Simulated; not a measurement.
Values are calculated unless marked as measured or tabulated.
Problem. The mean radii <r> (bohr) of the occupied orbitals of an atom or ion are listed with their occupations. Code: a radial shooting solver on a logarithmic mesh with Libxc functionals. Model: scalar-relativistic Kohn-Sham, B86b exchange with PBE correlation, spin-polarised, spherical densities, finite nucleus; Fermi nuclear charge, rms radius of each element as measured or else 0.836 A^(1/3) + 0.57 fm.

orbital  occ.       <r>
1s          2  0.008801
2s          2   0.03707
2p          6   0.03876
3s          2   0.09760
3p          6    0.1092
3d         10    0.1015
4s          2    0.2081
4p          6    0.2385
4d         10    0.2469
4f         14    0.2330
5s          2    0.4069
5p          6    0.4780
5d         10    0.5351
6s          2    0.8025
5f         14    0.6110
6p          6     1.000
6d         10     1.299
7s          2     1.791
7p          6     2.696

Name the element and its charge. Open shells, if any, are filled with parallel spins first.

Solution. Z = 118, oganesson, charge 0: Og in [Rn] 5f14 6d10 7s2 7p6. The 1s radius gives Z: for a bare nucleus <r> = (2 gamma + 1)/(2Z) with gamma = sqrt(1 - (Z/c)^2), 0.008546 bohr for Z = 118, and screening makes it slightly larger (0.008801 here). The occupations add up to 118, and the charge is Z minus that.

Time and hardware: the calculation behind this took 0.36 s on one thread of AMD EPYC 7R43. The host was shared, so the time is rough.
